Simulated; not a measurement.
Results of a calculation; reference values are marked as such.
Ionisation ladder of thulium, from Tm66+ to Tm68+. Each ion is in the ground configuration listed by NIST, and IE = E(next ion) - E(this ion), with E = 0 for the bare nucleus. Level of theory: scalar-relativistic Kohn-Sham, r2SCAN, spin-polarised, spherical densities, finite nucleus; open shells are filled with parallel spins first (spin-orbit coupling, left out, can overturn this in heavy ions); meta-GGA in the generalised Kohn-Sham scheme; Fermi nuclear charge, rms radius 5.2256 fm (a radial shooting solver on a logarithmic mesh with Libxc functionals).

| species | configuration | E (hartree) | IE, Delta-SCF (eV) | -e(HOMO) (eV) | HOMO | IE, NIST (eV) | kind | error (eV) |
|---|---|---|---|---|---|---|---|---|
| Tm66+ | [He] 2s1 | -5678.9434 | 16840.4 | 16740.5 | 2s up | 16814.3 | theory | +26.0 |
| Tm67+ | [He] | -5060.0706 | 68196 | 67770 | 1s | 67965.3 | theory | +230.9 |
| Tm68+ | 1s1 | -2553.9085 | 69495 | 69065 | 1s up | 69387.5 | theory | +107.9 |

Reference values: NIST Atomic Spectra Database (exp. = measured, semi-emp. = semi-empirical, theory = theoretical value adopted there). The ionisation energy per charge of the ion left behind rises most, in proportion, at Tm67+ ([He]), from 251.35 to 1002.9 eV.

Timing: 3 timed runs behind this took 0.02 to 0.05 s of wall time each, on one thread (processor not recorded).
